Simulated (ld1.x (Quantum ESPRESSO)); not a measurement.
Scattering properties, PAW potential for antimony

```json
{
 "Element": "antimony",
 "Generator": "ld1.x (Quantum ESPRESSO) 7.5",
 "Type": "PAW",
 "Functional": "PBE",
 "Relativity": "fully relativistic",
 "Frozen core": "[Ar] 3d10",
 "Valence charge": "23",
 "Reference configuration": "4s2 4p6 4d10 5s2 5p2.75 (charge +0.25)",
 "Partial waves": "4s (bound): rcut 1.00, rcutus 1.10 bohr; 5s (bound): rcut 1.00, rcutus 1.10 bohr; 4p (bound): rcut 1.10, rcutus 1.30 bohr; 5p (bound): rcut 1.10, rcutus 1.30 bohr; 4d (bound): rcut 1.35, rcutus 1.60 bohr; 4d channel at 1.45 Ry: rcut 1.35, rcutus 1.60 bohr",
 "Local potential": "all-electron potential smoothed inside 0.85 bohr (lloc = -1)",
 "Core correction": "Bessel-smoothed model core, default radius (core density twice the valence density)",
 "Augmentation charge": "PSQ, inside the norm-conserving radii"
}
```

Open shells are filled in proportion to 2j + 1 (rel_dist='average').

The phase is arctan(r·u′/u) with u = r·R(r), unwrapped; energies in Ry, scanned from -13 to 5 Ry. A pole is an energy at which the radial function vanishes at the test radius. The pseudo phase is shifted by a multiple of π to meet the all-electron one at the reference energy, and phase errors are pseudo minus all-electron; the curves can meet again beyond the range given. Levels narrower than the energy grid can be missing from the lists of poles.

```tsv
channel	radius (bohr)	reference energy (Ry)	poles, all-electron	poles, pseudo	unbroken range about the reference energy with phases within 0.05 rad	phase error 1 Ry above the reference energy (rad)
s	1.75	-1.08	-10.96	-10.96, 2.41	below 2.2	-0.001
p1/2	1.75	-0.51	-7.85	-7.85	the whole range	-0.001
p3/2	1.75	-0.46	-7.17	-7.17	the whole range	-0.000
d3/2	1.75	-2.66	-1.99	-2.16	-2.7 to -2.2	-0.042
d5/2	1.75	-2.57	-1.86	-1.97	-2.7 to 2.8	-0.028
```

The ghost test of this file was not conclusive.

Phases in the s channel:

```json
{"E (Ry)": "-13.00", "all-electron": "1.372", "pseudo": "1.372"}
{"E (Ry)": "-12.04", "all-electron": "1.336", "pseudo": "1.336"}
{"E (Ry)": "-11.08", "all-electron": "-1.363", "pseudo": "-1.363"}
{"E (Ry)": "-10.12", "all-electron": "-1.733", "pseudo": "-1.733"}
{"E (Ry)": "-9.16", "all-electron": "-1.766", "pseudo": "-1.766"}
{"E (Ry)": "-8.20", "all-electron": "-1.790", "pseudo": "-1.790"}
{"E (Ry)": "-7.24", "all-electron": "-1.815", "pseudo": "-1.815"}
{"E (Ry)": "-6.28", "all-electron": "-1.845", "pseudo": "-1.845"}
{"E (Ry)": "-5.32", "all-electron": "-1.883", "pseudo": "-1.883"}
{"E (Ry)": "-4.36", "all-electron": "-1.938", "pseudo": "-1.938"}
{"E (Ry)": "-3.40", "all-electron": "-2.023", "pseudo": "-2.023"}
{"E (Ry)": "-2.44", "all-electron": "-2.175", "pseudo": "-2.175"}
{"E (Ry)": "-1.48", "all-electron": "-2.501", "pseudo": "-2.501"}
{"E (Ry)": "-0.52", "all-electron": "-3.233", "pseudo": "-3.233"}
{"E (Ry)": "0.44", "all-electron": "-3.989", "pseudo": "-3.992"}
{"E (Ry)": "1.40", "all-electron": "-4.332", "pseudo": "-4.339"}
{"E (Ry)": "2.36", "all-electron": "-4.491", "pseudo": "-4.582"}
{"E (Ry)": "3.32", "all-electron": "-4.581", "pseudo": "-7.710"}
{"E (Ry)": "4.28", "all-electron": "-4.640", "pseudo": "-7.774"}
```

Cost: the run behind this took 2 s (wall time) on one thread (processor not recorded).
